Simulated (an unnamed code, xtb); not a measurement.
One start relaxed at several levels (xtb for GFN2-xTB, else the unnamed code in def2-TZVP; correlated levels with the program's default frozen cores; the unnamed code runs restricted): digermane (intended: SMILES [GeH3][GeH3]), reference geometry (rough xTB geometry).

```xyz
8

Ge    -0.0552    -0.8579     0.8103
Ge     0.0549     0.8582    -0.8107
H      0.4102    -2.1859     0.2964
H     -1.4405    -1.0928     1.3298
H      0.7833    -0.5809     2.0204
H      1.4561     1.2868    -1.1219
H     -0.6640     2.1062    -0.3982
H     -0.5451     0.4662    -2.1261
```
Charge 0, spin multiplicity 1.

MP2 started from a stationary point reached with PBE/def2-TZVP. Bonds are judged by distance (1.2 times the sum of covalent radii, 1.32 for bridging hydrogen, 1.5 where pieces are held stiffly; atoms across a flat four-ring of two O, N, S or halogen bridges, and doubly bridged s-block atoms, are not joined).

| level | first stationary point | lowering from it (kcal/mol) | final structure | point group | Ge–Ge bonds (Å) | Ge–H bonds (Å) | lowest mode (cm⁻¹) | rough cost (core-s, shared machine) |
|---|---|---|---|---|---|---|---|---|
| GFN2-xTB | minimum | 0.0 | same bonds | D3 | 2.363 | 1.498 | 34 | - |
| PBE | minimum | 0.0 | same bonds | D3d | 2.436 | 1.548 | 102 | 80 |
| PBE0 | minimum | 0.0 | same bonds | D3d | 2.422 | 1.537 | 106 | 100 |
| MP2 | minimum | 0.0 | same bonds | D3d | 2.403 | 1.528 | 116 | 400 (from a pre-relaxed start) |

The GFN2-xTB run met its convergence threshold at the start geometry and stopped there. Its D3 symmetry is the start's twist about the very soft Ge–Ge torsion, and does not show that this level prefers a twisted form to the staggered D3d one.
